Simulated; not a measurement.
The numbers below are computed, except where a source is named.
All-electron atom: Fr4+ in [Xe] 4f14 5d8 6s2 6p3 7p2 (not the ground configuration). Code: a radial shooting solver on a logarithmic mesh with Libxc functionals. Model: scalar-relativistic Kohn-Sham, PBEsol, spin-unpolarised, spherical densities, point nucleus.

Unscreened Slater integrals over Kohn-Sham orbitals (eV). Empty in this configuration: 6d.

integral     value
F0(7p,7p)   6.6160
F2(7p,7p)   3.6904
F0(7p,6p)   8.0090
F2(7p,6p)   2.6817
G0(7p,6p)  0.48492
G2(7p,6p)  0.70711
F0(7p,6s)   8.2013
G1(7p,6s)  0.87708
F0(7p,5d)   8.6115
F2(7p,5d)   1.5704
G1(7p,5d)  0.35008
G3(7p,5d)  0.36874
F0(7p,6d)   7.6032
F2(7p,6d)   3.2822
G1(7p,6d)   1.4831
G3(7p,6d)   1.2885
F0(6p,6p)   13.167
F2(6p,6p)   7.2624
F0(6p,6s)   14.102
G1(6p,6s)   9.0394
F0(6p,5d)   15.809
F2(6p,5d)   5.6780
G1(6p,5d)   1.8297
G3(6p,5d)   1.7438
F0(6p,6d)   11.198
F2(6p,6d)   5.6450
G1(6p,6d)   6.1964
G3(6p,6d)   3.9722
F0(6s,6s)   15.395
F0(6s,5d)   17.933
G2(6s,5d)   3.3494
F0(6s,6d)   11.668
G2(6s,6d)   3.3540
F0(5d,5d)   24.569
F2(5d,5d)   13.073
F4(5d,5d)   8.8896
F0(5d,6d)   12.584
F2(5d,6d)   3.4387
F4(5d,6d)   1.6196
G0(5d,6d)  0.70230
G2(5d,6d)  0.93915
G4(5d,6d)  0.81108
F0(6d,6d)   10.039
F2(6d,6d)   5.4551
F4(6d,6d)   3.7346

Derived for the open shells (J is the average intra-shell exchange parameter used in DFT+U). 5d: Racah B = F2/49 - 5 F4/441 = 0.1660 eV, C = 35 F4/441 = 0.7055 eV, C/B = 4.25, F4/F2 = 0.680, J = (F2 + F4)/14 = 1.569 eV. 6p: J = F2/5 = 1.452 eV. 7p: J = F2/5 = 0.7381 eV.

Timing: the calculation behind this needed 0.2 s of wall time on one thread (processor not recorded).
